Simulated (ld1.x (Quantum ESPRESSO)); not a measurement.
## Au (Z = 79) ultrasoft: all-electron and pseudo phase curves

```
Element                 : Au
Generator               : ld1.x (Quantum ESPRESSO) 7.5
Type                    : ultrasoft
Functional              : PBE
Relativity              : fully relativistic
Frozen core             : [Kr] 4d10 4f14
Valence charge          : 19
Reference configuration : 5s2 5p6 5d9 6s0 6p0 (charge +2)
Partial waves           : 5s (bound): rcut 1.30, rcutus 1.50 bohr; 6s (bound, empty): rcut 1.30, rcutus 1.50 bohr; 5p (bound): rcut 1.40, rcutus 1.50 bohr; 6p (bound, empty): rcut 1.40, rcutus 1.50 bohr; 5d (bound): rcut 1.50, rcutus 1.80 bohr; 5d channel at 2.8 Ry: rcut 1.50, rcutus 1.80 bohr
Local potential         : all-electron potential smoothed inside 1.45 bohr (lloc = -1)
Core correction         : a·sin(br)/r model core inside 0.90 bohr
Augmentation charge     : PSQ, inside the norm-conserving radii
```

Open shells are filled in proportion to 2j + 1 (rel_dist='average').

The phase is arctan(r·u′/u) with u = r·R(r), unwrapped; energies in Ry, scanned from -12 to 5 Ry. A pole is an energy at which the radial function vanishes at the test radius. The pseudo phase is shifted by a multiple of π to meet the all-electron one at the reference energy, and phase errors are pseudo minus all-electron; the curves can meet again beyond the range given. Levels narrower than the energy grid can be missing from the lists of poles.

| channel | radius (bohr) | reference energy (Ry) | poles, all-electron | poles, pseudo | unbroken range about the reference energy with phases within 0.05 rad | phase error 1 Ry above the reference energy (rad) |
| --- | --- | --- | --- | --- | --- | --- |
| s | 1.94 | -1.67 | -9.40, 4.88 | -9.40 | the whole range | +0.001 |
| p1/2 | 1.94 | -1.16 | -6.60 | -6.60 | the whole range | +0.001 |
| p3/2 | 1.94 | -1.04 | -5.19 | -5.19 | the whole range | +0.000 |
| d3/2 | 1.94 | -2.08 | -0.79 | -11.88, -0.80 | above -11.6 | -0.000 |
| d5/2 | 1.94 | -1.96 | -0.54 | -0.54 | the whole range | +0.000 |

The ghost test of this file was not conclusive. Its overlap operator is not positive definite in a basis up to 400 Ry (lowest eigenvalue p1/2 -0.05, d3/2 -0.34, d5/2 -0.20), so the file is unfit for use: the generalised eigenproblem breaks down once the basis is large enough, and its test numbers describe a broken file.

Phases in the p1/2 channel:

| E (Ry) | all-electron | pseudo |
| --- | --- | --- |
| -12.00 | 1.393 | 1.394 |
| -11.76 | 1.391 | 1.391 |
| -11.52 | 1.387 | 1.388 |
| -11.28 | 1.384 | 1.384 |
| -11.04 | 1.381 | 1.381 |
| -10.80 | 1.377 | 1.377 |
| -10.56 | 1.373 | 1.373 |
| -10.32 | 1.368 | 1.368 |
| -10.08 | 1.363 | 1.363 |
| -9.84 | 1.358 | 1.358 |
| -9.60 | 1.351 | 1.351 |
| -9.36 | 1.344 | 1.344 |
| -9.12 | 1.336 | 1.336 |
| -8.88 | 1.326 | 1.326 |
| -8.64 | 1.314 | 1.314 |
| -8.40 | 1.298 | 1.298 |
| -8.16 | 1.276 | 1.277 |
| -7.92 | 1.244 | 1.245 |
| -7.68 | 1.190 | 1.190 |
| -7.44 | 1.070 | 1.070 |
| -7.20 | 0.610 | 0.611 |
| -6.96 | -1.063 | -1.063 |
| -6.72 | -1.498 | -1.498 |
| -6.48 | -1.615 | -1.615 |
| -6.24 | -1.670 | -1.670 |
| -6.00 | -1.704 | -1.704 |
| -5.76 | -1.728 | -1.727 |
| -5.52 | -1.746 | -1.746 |
| -5.28 | -1.762 | -1.762 |
| -5.04 | -1.776 | -1.776 |
| -4.80 | -1.790 | -1.790 |
| -4.56 | -1.803 | -1.803 |
| -4.32 | -1.816 | -1.816 |
| -4.08 | -1.829 | -1.829 |
| -3.84 | -1.843 | -1.843 |
| -3.60 | -1.858 | -1.858 |
| -3.36 | -1.874 | -1.874 |
| -3.12 | -1.891 | -1.891 |
| -2.88 | -1.910 | -1.910 |
| -2.64 | -1.932 | -1.931 |
| -2.40 | -1.956 | -1.956 |
| -2.16 | -1.983 | -1.983 |
| -1.92 | -2.015 | -2.015 |
| -1.68 | -2.053 | -2.053 |
| -1.44 | -2.098 | -2.098 |
| -1.20 | -2.153 | -2.153 |
| -0.96 | -2.220 | -2.220 |
| -0.72 | -2.305 | -2.305 |
| -0.48 | -2.414 | -2.414 |
| -0.24 | -2.555 | -2.555 |
| 0.00 | -2.736 | -2.735 |
| 0.24 | -2.959 | -2.958 |
| 0.48 | -3.214 | -3.212 |
| 0.72 | -3.472 | -3.469 |
| 0.96 | -3.703 | -3.699 |
| 1.20 | -3.891 | -3.888 |
| 1.44 | -4.039 | -4.035 |
| 1.68 | -4.153 | -4.149 |
| 1.92 | -4.242 | -4.238 |
| 2.16 | -4.312 | -4.309 |
| 2.40 | -4.369 | -4.366 |
| 2.64 | -4.415 | -4.412 |
| 2.88 | -4.454 | -4.451 |
| 3.12 | -4.487 | -4.484 |
| 3.36 | -4.515 | -4.512 |
| 3.60 | -4.539 | -4.536 |
| 3.84 | -4.561 | -4.557 |
| 4.08 | -4.580 | -4.576 |
| 4.32 | -4.596 | -4.593 |
| 4.56 | -4.612 | -4.608 |
| 4.80 | -4.626 | -4.622 |

The run behind this took 4.5 s on one thread (processor not recorded).
